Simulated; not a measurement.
**Ga7N7H20 nanodot (charge 0, multiplicity 1)**

All values below come from PBE0-D3(BJ)/def2-SVP // PBE-D3(BJ)/def2-SVP.

```json
{
  "HOMO": "-6.71 eV",
  "dipole_moment": "12.58 D",
  "LUMO": "-0.46 eV",
  "HOMO–LUMO gap": "6.24 eV",
  "vertical ionisation energy (Delta-SCF)": "8.18 eV",
  "total_energy": "-13865.5049 Ha",
  "cost": "roughly 2.0 core-hours"
}
```

Bonds (Å): N1–Ga2 1.943, N1–Ga3 1.943, N1–Ga7 2.083, N1–H15 1.032, Ga2–N4 1.943, Ga2–N11 2.096, Ga2–H16 1.574, Ga3–N5 1.944, Ga3–N12 2.096, Ga3–H17 1.574, N4–Ga6 1.943, N4–Ga9 2.083, N4–H18 1.032, N5–Ga6 1.944, N5–Ga10 2.083, N5–H19 1.032, Ga6–N14 2.096, Ga6–H20 1.574, Ga7–N8 1.993, Ga7–H21 1.589, Ga7–H22 1.589, N8–Ga9 1.993, N8–Ga10 1.993, N8–H23 1.035, Ga9–H24 1.589, Ga9–H25 1.589, Ga10–H26 1.589, Ga10–H27 1.589, N11–Ga13 1.975, N11–H28 1.032, N11–H29 1.032, N12–Ga13 1.975, N12–H30 1.032, N12–H31 1.032, Ga13–N14 1.975, Ga13–H32 1.579, N14–H33 1.032, N14–H34 1.032. Bond angles (°): Ga2–N1–Ga3 119.4, Ga2–N1–Ga7 108.2, Ga2–N1–H15 109.2, Ga3–N1–Ga7 108.2, Ga3–N1–H15 109.2, Ga7–N1–H15 101.1, N1–Ga2–N4 105.2, N1–Ga2–N11 104.0, N1–Ga2–H16 119.3, N4–Ga2–N11 104.0, N4–Ga2–H16 119.3, N11–Ga2–H16 102.7, N1–Ga3–N5 105.2, N1–Ga3–N12 104.0, N1–Ga3–H17 119.4, N5–Ga3–N12 104.0, N5–Ga3–H17 119.3, N12–Ga3–H17 102.7, Ga2–N4–Ga6 119.4, Ga2–N4–Ga9 108.2, Ga2–N4–H18 109.2, Ga6–N4–Ga9 108.2, Ga6–N4–H18 109.2, Ga9–N4–H18 101.1, Ga3–N5–Ga6 119.4, Ga3–N5–Ga10 108.2, Ga3–N5–H19 109.2, Ga6–N5–Ga10 108.2, Ga6–N5–H19 109.2, Ga10–N5–H19 101.1, N4–Ga6–N5 105.2, N4–Ga6–N14 104.0, N4–Ga6–H20 119.4, N5–Ga6–N14 104.0, N5–Ga6–H20 119.3, N14–Ga6–H20 102.7, N1–Ga7–N8 99.6, N1–Ga7–H21 104.7, N1–Ga7–H22 104.7, N8–Ga7–H21 111.3, N8–Ga7–H22 111.3, H21–Ga7–H22 122.3, Ga7–N8–Ga9 114.5, Ga7–N8–Ga10 114.5, Ga7–N8–H23 103.8, Ga9–N8–Ga10 114.5, Ga9–N8–H23 103.8, Ga10–N8–H23 103.8, N4–Ga9–N8 99.6, N4–Ga9–H24 104.7, N4–Ga9–H25 104.7, N8–Ga9–H24 111.3, N8–Ga9–H25 111.3, H24–Ga9–H25 122.3, N5–Ga10–N8 99.6, N5–Ga10–H26 104.7, N5–Ga10–H27 104.7, N8–Ga10–H26 111.3, N8–Ga10–H27 111.3, H26–Ga10–H27 122.3, Ga2–N11–Ga13 119.5, Ga2–N11–H28 106.4, Ga2–N11–H29 106.4, Ga13–N11–H28 110.0, Ga13–N11–H29 110.0, H28–N11–H29 103.3, Ga3–N12–Ga13 119.5, Ga3–N12–H30 106.4, Ga3–N12–H31 106.4, Ga13–N12–H30 110.0, Ga13–N12–H31 110.0, H30–N12–H31 103.3, N11–Ga13–N12 103.0, N11–Ga13–N14 103.0, N11–Ga13–H32 115.3, N12–Ga13–N14 103.0, N12–Ga13–H32 115.3, N14–Ga13–H32 115.3, Ga6–N14–Ga13 119.5, Ga6–N14–H33 106.4, Ga6–N14–H34 106.4, Ga13–N14–H33 110.0, Ga13–N14–H34 110.0, H33–N14–H34 103.3.
